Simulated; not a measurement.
The numbers below are computed, except where a source is named.
Q: Coulomb parameter of the 5d shell of the osmium ion Os2+ in the model configuration [Xe] 4f14 5d5 6s1, as a second difference U = [E(n + 0.25) + E(n - 0.25) - 2 E(n)] / (0.25)^2 with all orbitals relaxed. "Bare": the charge of the atom changes with n. "Screened": the 6s shell takes up the change at fixed total charge, which measures U(5d,5d) + U(6s,6s) - 2 U(5d,6s). Level of theory: scalar-relativistic Kohn-Sham, PBE, spin-unpolarised, spherical densities, point nucleus (a radial shooting solver on a logarithmic mesh with Libxc functionals). Estimate both.

A: U(bare) = 11.774 eV, U(screened by 6s) = 1.091 eV, against the Slater integral F0(5d,5d) = 14.914 eV with frozen orbitals.

Time and hardware: 5 timed runs behind this took 0.16 s of wall time each, on one thread (processor not recorded).
